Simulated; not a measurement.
`OBF` + `FCCl` → `OBC(F)Cl` + H–F  (formal exchange of groups at a B–F bond)

Calculated with an electronic-structure code (gas phase, PBE0-D4/def2-TZVP geometries, no zero-point term in ΔE). CBS: MP2 limit from def2 TZ/QZ plus the TZ coupled-cluster correction, frozen cores. This one scheme is used for every species. Functionals use def2-TZVPP. B3LYP here is the variant with VWN-RPA as its local correlation; programs differ in this. HSE06 is defined as in plane-wave codes. One conformer a species, not always the lowest.

```csv
level,ΔE (kJ/mol),difference from CCSD(T)/CBS
LDA (SPW92),137.5,-3.0
r2SCAN-D4,147.5,7.0
HSE06-D4,142.1,1.6
B2PLYP,152.5,12.0
PBE-QIDH,146.9,6.4
B3LYP,155.7,15.2
BHLYP,160.8,20.3
CAM-B3LYP,156.5,16.0
LC-ωPBE,148.2,7.7
RPA@PBE/def2-TZVPP,142.5,2.0
HF/def2-SVP,175.6,35.1
HF/def2-TZVPP,173.4,32.9
CCSD/def2-TZVPP,148.4,7.9
CCSD(T)/def2-TZVPP,144.6,4.1
MP2/def2-QZVPP,142.1,1.6
MP2/CBS(def2),140.2,-0.3
CCSD(T)/CBS,140.5,0
```

Largest T1 diagnostic among the species: 0.013.

From PBE to PBE0 (25 % exact exchange), in def2-TZVPP and without D4, ΔE moves by +3.3 kJ/mol. At CCSD(T), def2-SVP lies +17.7 kJ/mol from the extrapolated value and def2-TZVPP +4.1 kJ/mol.

CCSD(T)/CBS has its own doubt, a few kJ/mol and more with outer-core shells, so smaller differences from it don't rank the levels.

Wall times of runs on species here (2 to 8 atoms): CCSD(T)/def2-SVP single point (4 runs), 0.15 to 4.5 s each on 2 to 4 threads; MP2/def2-QZVPP single point, 22 s on 2 threads. They ran on Arm Neoverse V1 or Arm Neoverse V2 (where recorded). Some hosts were shared with other jobs. The program was a development build.
